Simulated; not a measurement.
Md V, configuration [Rn] 5f11.

Method: scalar-relativistic Kohn-Sham, Slater X-alpha with alpha = 1.024, spin-unpolarised, spherical densities, finite nucleus; Fermi nuclear charge, rms radius 5.89 fm (estimated from 0.836 A^(1/3) + 0.57 fm); computed with a radial shooting solver on a logarithmic mesh with Libxc functionals.

Energy parts (eV):
part                   energy
total              -975966.85
kinetic            1198927.83
electron-nucleus  -2507632.83
Hartree             355134.48
exchange            -22396.33

Orbitals (lengths in bohr, moments of r in powers of bohr):
| orbital | occ. | eigenvalue (eV) | <r^4> |
|---|---|---|---|
| 1s | 2 | -146823.4 | 1.164e-07 |
| 2s | 2 | -28636.25 | 0.00001509 |
| 2p | 6 | -22953.37 | 0.00001527 |
| 3s | 2 | -7510.189 | 0.0005283 |
| 3p | 6 | -5962.581 | 0.0006813 |
| 3d | 10 | -4809.988 | 0.0005323 |
| 4s | 2 | -2065.468 | 0.01011 |
| 4p | 6 | -1559.917 | 0.01475 |
| 4d | 10 | -1118.892 | 0.01793 |
| 4f | 14 | -675.9040 | 0.01767 |
| 5s | 2 | -522.0967 | 0.1604 |
| 5p | 6 | -358.2061 | 0.2717 |
| 5d | 10 | -204.8511 | 0.5021 |
| 5f | 11 | -62.9715 | 2.078 |
| 6s | 2 | -116.4958 | 3.358 |
| 6p | 6 | -75.4734 | 7.630 |

The highest occupied level is 5f at -62.971 eV. For comparison, the ionisation energy in NIST's Atomic Spectra Database is 54 eV (theoretical). In exact Kohn-Sham theory the highest level is minus the ionisation energy, but local and semilocal functionals leave it too shallow, through self-interaction and a potential that decays too fast; potentials with the right tail come closer. The density falls to 0.001 e/bohr^3 at r = 3.00 bohr.

Beside tabulated values, note that spin-unpolarised runs miss the spin-polarisation part of the exchange energy of open shells, and scalar-relativistic runs lack spin-orbit coupling.

The calculation behind this took 0.17 s on one thread (processor not recorded).
